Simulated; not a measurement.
Results of a calculation; reference values are marked as such.
Trend from Ac4+ to Lr4+: ionisation energy by Delta-SCF between NIST ground configurations, and size. Code: a radial shooting solver on a logarithmic mesh with Libxc functionals. Model: scalar-relativistic Kohn-Sham, SCAN, spin-polarised, spherical densities, finite nucleus; open shells are filled with parallel spins first (spin-orbit coupling, left out, can overturn this in heavy ions); meta-GGA in the generalised Kohn-Sham scheme; Fermi nuclear charge, rms radius of each element as measured or else 0.836 A^(1/3) + 0.57 fm.

species,configuration,IE (eV),NIST (eV),kind,-e(HOMO) (eV),r at 0.001 e/bohr^3 (bohr)
Ac4+,[Hg] 6p5,57.626,55,theory,52.336 (6p),3.52
Th4+,[Rn],61.228,58,theory,55.619 (6p),3.48
Pa4+,[Rn] 5f1,45.047,44.3,theory,37.820 (5f),3.45
U4+,[Rn] 5f2,47.551,46,theory,40.118 (5f),3.42
Np4+,[Rn] 5f3,49.867,48,theory,42.210 (5f),3.38
Pu4+,[Rn] 5f4,52.009,49,theory,44.131 (5f),3.35
Am4+,[Rn] 5f5,54.015,50,theory,45.940 (5f),3.31
Cm4+,[Rn] 5f6,55.947,51,theory,47.690 (5f),3.27
Bk4+,[Rn] 5f7,57.829,56,theory,49.398 (5f),3.24
Cf4+,[Rn] 5f8,54.405,52,theory,46.172 (5f),3.21
Es4+,[Rn] 5f9,56.578,54,theory,48.162 (5f),3.18
Fm4+,[Rn] 5f10,58.630,55,theory,50.025 (5f),3.15
Md4+,[Rn] 5f11,60.560,54,theory,51.756 (5f),3.12
No4+,[Rn] 5f12,62.378,60,theory,53.385 (5f),3.09
Lr4+,[Rn] 5f13,64.125,56,theory,54.962 (5f),3.07

Reference values: NIST Atomic Spectra Database (exp. = measured, semi-emp. = semi-empirical, theory = theoretical value adopted there). Open shells are spherical and high-spin; term and fine-structure splittings are not resolved. Spin-orbit splitting is averaged out at the scalar-relativistic level.

Time and hardware: 30 timed runs behind this needed 0.37 to 0.48 s of wall time each (median 0.43 s), on one thread (processor not recorded).
